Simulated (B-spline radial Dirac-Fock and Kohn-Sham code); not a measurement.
# X-ray emission lines of Md⁸⁺

System: mendelevium as Md⁸⁺, [Rn] 5f7.

These are calculated numbers from a radial atomic solver; the model is Dirac-Fock energy differences between relaxed states, corrected for Breit and QED terms. A line energy is the difference of two single-hole energies; the list is a selection of electric-dipole transitions between resolved j subshells. The model has no electron correlation.

```tsv
line	energy (eV)	wavelength (Å)
K-P3	145533.1	0.085193
K-P2	145509.3	0.085207
K-O3	145236.7	0.085367
K-O2	145132.7	0.085428
Kβ2' (K-N3)	144089.2	0.086047
Kβ2'' (K-N2)	143691.2	0.086285
Kβ1 (K-M3)	139953.9	0.088589
Kβ3 (K-M2)	138507.6	0.089514
Kα1 (K-L3)	124163.3	0.099856
Kα2 (K-L2)	118081.5	0.10500
L1-P3	28411.4	0.43639
L1-P2	28387.6	0.43675
Lγ4 (L1-O3)	28115.0	0.44099
L1-O2	28011.0	0.44263
L2-P1	27395.2	0.45258
Lγ6 (L2-O4)	27286.0	0.45439
Lγ3 (L1-N3)	26967.5	0.45975
L2-O1	26964.3	0.45981
Lγ2 (L1-N2)	26569.5	0.46664
Lγ1 (L2-N4)	26326.7	0.47095
Lγ5 (L2-N1)	25405.9	0.48801
Lβ3 (L1-M3)	22832.2	0.54302
Lβ1 (L2-M4)	22543.7	0.54997
Lβ4 (L1-M2)	21385.9	0.57975
L3-P1	21313.4	0.58172
Lβ5 (L3-O5)	21220.1	0.58428
L3-O4	21204.2	0.58472
Lβ7 (L3-O1)	20882.5	0.59372
Lβ2 (L3-N5)	20315.2	0.61030
Lβ15 (L3-N4)	20244.9	0.61242
```
